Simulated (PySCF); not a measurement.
## `O[SiH2]/C(=C/CF)CCF`, C5H10F2OSi

Molfile (atoms numbered from 1):
```
C5H10F2OSi
     RDKit          3D

 19 18  0  0  0  0  0  0  0  0999 V2000
    3.1922   -0.1678    0.3603 O   0  0  0  0  0  0  0  0  0  0  0  0
    1.8913   -1.1108    0.1506 Si  0  0  0  0  0  4  0  0  0  0  0  0
    0.3633   -0.1191   -0.3581 C   0  0  0  0  0  0  0  0  0  0  0  0
    0.3899    1.2084   -0.4378 C   0  0  0  0  0  0  0  0  0  0  0  0
   -0.7488    2.1054   -0.8079 C   0  0  0  0  0  0  0  0  0  0  0  0
   -0.3138    3.4056   -0.9144 F   0  0  0  0  0  0  0  0  0  0  0  0
   -0.8949   -0.8991   -0.6383 C   0  0  0  0  0  0  0  0  0  0  0  0
   -1.6716   -1.1751    0.6448 C   0  0  0  0  0  0  0  0  0  0  0  0
   -2.1223   -0.0001    1.2006 F   0  0  0  0  0  0  0  0  0  0  0  0
    3.1989    0.5715    0.9619 H   0  0  0  0  0  0  0  0  0  0  0  0
    2.3221   -1.9853   -0.9320 H   0  0  0  0  0  0  0  0  0  0  0  0
    1.5861   -1.8501    1.3820 H   0  0  0  0  0  0  0  0  0  0  0  0
    1.3028    1.7470   -0.2232 H   0  0  0  0  0  0  0  0  0  0  0  0
   -1.1845    1.8452   -1.7809 H   0  0  0  0  0  0  0  0  0  0  0  0
   -1.5334    2.0987   -0.0422 H   0  0  0  0  0  0  0  0  0  0  0  0
   -0.6410   -1.8643   -1.0787 H   0  0  0  0  0  0  0  0  0  0  0  0
   -1.5463   -0.3607   -1.3292 H   0  0  0  0  0  0  0  0  0  0  0  0
   -1.0398   -1.6545    1.3977 H   0  0  0  0  0  0  0  0  0  0  0  0
   -2.5601   -1.7857    0.4526 H   0  0  0  0  0  0  0  0  0  0  0  0
  1  2  1  0
  2  3  1  0
  3  4  2  0
  4  5  1  0
  5  6  1  0
  3  7  1  0
  7  8  1  0
  8  9  1  0
  1 10  1  0
  2 11  1  0
  2 12  1  0
  4 13  1  0
  5 14  1  0
  5 15  1  0
  7 16  1  0
  7 17  1  0
  8 18  1  0
  8 19  1  0
M  END
```

Computed with GIAO BHandHLYP/pcSseg-1 magnetisability, rotational g tensor and spin-rotation constants, non-relativistic, gas phase (PySCF 2.14.0). Geometry: GFN2-xTB.

Q: Give the nuclear spin-rotation constants along the inertial axes (H = +C I·J) beside the isotropic shieldings.

A: Rotational constants 1.2849, 0.9424, 0.6050 GHz. A star marks the isotopologue with that one atom substituted, in its own axes.
| atom | isotope | Caa (kHz) | Cbb (kHz) | Ccc (kHz) | mean (kHz) | σ (ppm) |
| --- | --- | --- | --- | --- | --- | --- |
| F6 | 19F | -0.068 | 0.325 | 0.178 | 0.145 | 438.4 |
| F9 | 19F | 0.398 | 0.256 | 0.131 | 0.262 | 425.9 |
| H10 | 1H | -0.148 | -0.086 | -0.022 | -0.086 | 30.3 |
| H11 | 1H | -0.060 | -0.093 | 0.008 | -0.048 | 27.2 |
| H12 | 1H | -0.098 | -0.016 | -0.020 | -0.045 | 26.9 |
| H13 | 1H | -0.076 | 0.029 | -0.051 | -0.033 | 25.5 |
| H14 | 1H | -0.095 | -0.100 | 0.032 | -0.054 | 26.3 |
| H15 | 1H | -0.054 | -0.043 | -0.022 | -0.040 | 26.3 |
| H16 | 1H | -0.075 | -0.081 | -0.034 | -0.063 | 30.2 |
| H17 | 1H | -0.010 | -0.098 | -0.044 | -0.051 | 29.4 |
| H18 | 1H | -0.014 | -0.082 | -0.030 | -0.042 | 27.4 |
| H19 | 1H | -0.114 | 0.022 | -0.047 | -0.046 | 27.2 |
| O1 | 17O* | -0.057 | -0.073 | -0.024 | -0.051 | 330.7 |
| Si2 | 29Si* | -0.778 | -0.514 | -0.354 | -0.549 | 393.6 |
| C3 | 13C* | 0.575 | 0.348 | 0.107 | 0.344 | 45.3 |
| C4 | 13C* | 0.579 | 0.354 | 0.139 | 0.357 | 31.5 |
| C5 | 13C* | 0.342 | 0.176 | 0.163 | 0.227 | 102.5 |
| C7 | 13C* | 0.228 | 0.159 | 0.091 | 0.159 | 153.0 |
| C8 | 13C* | 0.285 | 0.244 | 0.146 | 0.225 | 101.9 |

For the geometry as given, no vibrational averaging.

Run time: the PySCF run behind this (19 atoms in its input) took 92 s of wall time on one thread of Arm Neoverse N1, with a peak memory of 0.95 GiB. The host was shared with other jobs.
